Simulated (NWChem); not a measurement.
# AlAsH₃F₃; SMILES of its parts [AsH3].[Al]([F])([F])[F]

```xyz
8

Al     0.0000     0.0000     1.1703
F     -0.1010     1.6563     1.4109
F      1.4849    -0.7407     1.4109
F     -1.3839    -0.9156     1.4109
As     0.0000     0.0000    -1.4187
H      1.1048     0.7325    -2.1635
H     -1.1868     0.5905    -2.1635
H      0.0820    -1.3230    -2.1635
```
Atoms are numbered in this order, from 1.

Computed with NWChem. Pople sets run with spherical d functions. Medium grid unless said otherwise, to which SCAN and Minnesota functionals are sensitive. Structure relaxed at the PBE-D3(BJ)/def2-SVP level. Total energies of different functionals are on different scales.

| level | energy (Ha) | highest occupied level (eV) | orbital gap (eV) | dipole (D) |
|---|---|---|---|---|
| B3LYP/6-31G* | -2779.6032 | -9.22 | 8.60 | 5.25 |
| PBE/6-31G* | -2778.7708 | -7.95 | 6.69 | 5.19 |
| M06-L/6-31G* | -2779.4404 | -8.26 | 7.42 | 5.20 |
| B97-2/6-31G* | -2780.0459 | -9.24 | 8.78 | 5.31 |
| MN15/6-31G* | -2779.4949 | -10.12 | 10.25 | 5.21 |
| TPSSh/6-31G* | -2779.4941 | -8.74 | 7.92 | 5.23 |
| PBE0/6-31G* | -2778.8680 | -9.49 | 9.07 | 5.37 |
| revPBE/6-31G* | -2779.1958 | -7.89 | 6.69 | 5.15 |
| SCAN/6-31G* | -2779.6755 | -8.39 | 7.32 | 5.30 |
